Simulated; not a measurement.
## Relaxing a trial structure of CSSnZn−

The starting geometry of this gas-phase doublet was optimised with GFN2-xTB.

```xyz
4

C     0.4469   -0.8847   -0.5786
S     0.1932    0.6747   -1.2538
Sn   -0.3125    0.6026    1.2204
Zn   -1.5418   -1.3203    0.0152
```

Question: Where would you expect an optimisation with BLYP-D3(BJ)/def2-SVPD to take it?

Answer: It rearranges, giving a structure given below by its coordinates. Contacts that open: Sn3–Zn4 (2.58 → 3.50 Å). Contacts that close: C1–Sn3 (2.45 → 2.22 Å).

The energy falls by 0.62 eV over 15 steps:

| step | E − E(last) (eV) |
| --- | --- |
| 1 | 0.620 |
| 3 | 0.292 |
| 4 | 0.271 |
| 6 | 0.139 |
| 7 | 0.036 |
| 9 | 0.004 |
| 10 | 0.002 |
| 12 | 0.000 |
| 13 | 0.000 |
| 15 | 0.000 |

Final geometry (Å):

```xyz
4

C     0.0077   -0.6259   -0.3566
S     0.4522    0.7338   -1.3682
Sn   -0.0371    0.8549    1.2995
Zn   -1.6370   -1.8905   -0.1716
```

The end wasn't checked by frequencies. Open shells are spin-unrestricted. Atoms past krypton carry core potentials, without spin–orbit terms. Run with an electronic-structure code, 85 s on 2 threads of Arm Neoverse V2 (shared host).
